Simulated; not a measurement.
Geometry (Å), basis def2-TZVP:
```xyz
2

N      0.00000     0.00000    -0.56339
O      0.00000     0.00000     0.49296
```

Output of a run of the program:

```
Functional definition: HF
integrals: 0.00 GiB planned
364 factors; their error is unknown
mean field: 0.06 GiB planned
mean field evaluation 1: about -3507.6350 eV, gradient 3.5e1 eV
mean field evaluation 2: about -3507.7555 eV, gradient 3.4e1 eV
mean field evaluation 4: about -3509.4486 eV, gradient 4.4e-1 eV
mean field evaluation 8: about -3509.5312 eV, gradient 6.7e-2 eV
mean field -3509.53123693 eV, -128.9728941116 hartree, gradient 1.1e-5 eV, S^2 0.000000; 0 other end points of the search recorded, 0 dependent functions left out
the calculation of the forces begins
reference -3509.53123693 eV, -128.9728941116 hartree; 7, 7 occupied and 55, 55 virtual orbitals, 364 factors
relax step   1: F+E_penalty+E_count = -3509.53123693 eV  Δ(F+E_penalty+E_count) = +0.000e0 eV  max|allowed force component| = 6.070e0 eV/Å  Δτ_max = 0.0000 Å  (31 SCF iters, accepted)
these checks for a lower state are left out or cut short: starts, cluster_reference, orbital_swaps, neighbouring_geometries, increment
integrals: 0.00 GiB planned
364 factors; their error is unknown
mean field: 0.06 GiB planned
mean field evaluation 16: about -3509.5278 eV, gradient 5.8e-2 eV
mean field -3509.61155236 eV, -128.9758456492 hartree, gradient 9.9e-6 eV, S^2 0.000000; 0 other end points of the search recorded, 0 dependent functions left out
the calculation of the forces begins
reference -3509.61155236 eV, -128.9758456492 hartree; 7, 7 occupied and 55, 55 virtual orbitals, 364 factors
relax step   2: F+E_penalty+E_count = -3509.61155236 eV  Δ(F+E_penalty+E_count) = -8.032e-2 eV  max|allowed force component| = 2.717e0 eV/Å  Δτ_max = 0.0211 Å  (28 SCF iters, accepted)
these checks for a lower state are left out or cut short: starts, cluster_reference, orbital_swaps, neighbouring_geometries, increment
integrals: 0.00 GiB planned
364 factors; their error is unknown
mean field: 0.06 GiB planned
mean field -3509.62716372 eV, -128.9764193559 hartree, gradient 1.3e-5 eV, S^2 0.000000; 0 other end points of the search recorded, 0 dependent functions left out
the calculation of the forces begins
reference -3509.62716372 eV, -128.9764193559 hartree; 7, 7 occupied and 55, 55 virtual orbitals, 364 factors
relax step   3: F+E_penalty+E_count = -3509.62716372 eV  Δ(F+E_penalty+E_count) = -1.561e-2 eV  max|allowed force component| = 1.768e-1 eV/Å  Δτ_max = 0.0063 Å  (28 SCF iters, accepted)
these checks for a lower state are left out or cut short: starts, cluster_reference, orbital_swaps, neighbouring_geometries, increment
integrals: 0.00 GiB planned
364 factors; their error is unknown
mean field: 0.06 GiB planned
mean field evaluation 32: about -3509.6272 eV, gradient 3.6e-4 eV
mean field -3509.62720962 eV, -128.9764210428 hartree, gradient 1.2e-5 eV, S^2 0.000000; 0 other end points of the search recorded, 0 dependent functions left out
the calculation of the forces begins
reference -3509.62720962 eV, -128.9764210428 hartree; 7, 7 occupied and 55, 55 virtual orbitals, 364 factors
relax step   4: F+E_penalty+E_count = -3509.62720962 eV  Δ(F+E_penalty+E_count) = -4.590e-5 eV  max|allowed force component| = 1.049e-1 eV/Å  Δτ_max = 0.0006 Å  (30 SCF iters, accepted)
these checks for a lower state are left out or cut short: starts, cluster_reference, orbital_swaps, neighbouring_geometries, increment
integrals: 0.00 GiB planned
364 factors; their error is unknown
mean field: 0.06 GiB planned
mean field -3509.62723431 eV, -128.9764219502 hartree, gradient 1.3e-5 eV, S^2 0.000000; 0 other end points of the search recorded, 0 dependent functions left out
the calculation of the forces begins
reference -3509.62723431 eV, -128.9764219502 hartree; 7, 7 occupied and 55, 55 virtual orbitals, 364 factors
relax step   5: F+E_penalty+E_count = -3509.62723431 eV  Δ(F+E_penalty+E_count) = -2.469e-5 eV  max|allowed force component| = 1.690e-4 eV/Å  Δτ_max = 0.0002 Å  (28 SCF iters, accepted)
integrals: 0.00 GiB planned
364 factors; their error is unknown
mean field: 0.06 GiB planned
mean field -3509.62723431 eV, -128.9764219502 hartree, gradient 1.2e-5 eV, S^2 0.000000; 1 other end points of the search recorded, 0 dependent functions left out
the calculation of the forces begins
reference -3509.62723431 eV, -128.9764219502 hartree; 7, 7 occupied and 55, 55 virtual orbitals, 364 factors
Total energy: -3509.62723431 eV, -128.9764219502 hartree
Atom 0 at     0.000000    -0.000000    -0.548145 Å, force     0.000000    -0.000000     0.000169 eV/Å
Atom 1 at    -0.000000     0.000000     0.477722 Å, force    -0.000000     0.000000    -0.000169 eV/Å
Dipole moment:    -0.000000     0.000000    -0.111919 e Å
```

Question: Write an input that produces this run.

Answer: This is not unique; one that fits is 
Input:
```yaml
crystal:
  periodic: [false, false, false]
  atoms:
    - {symbol: N, position_ang: [-0.00000000, -0.00000000, -0.56338702]}
    - {symbol: O, position_ang: [0.00000000, 0.00000000, 0.49296364]}
basis:
  gaussian:
    orbitals: def2-TZVP
hamiltonian:
  xc: {name: HF}
total_charge: 1
relax: {f_tol: 0.003, max_steps: 100}
```
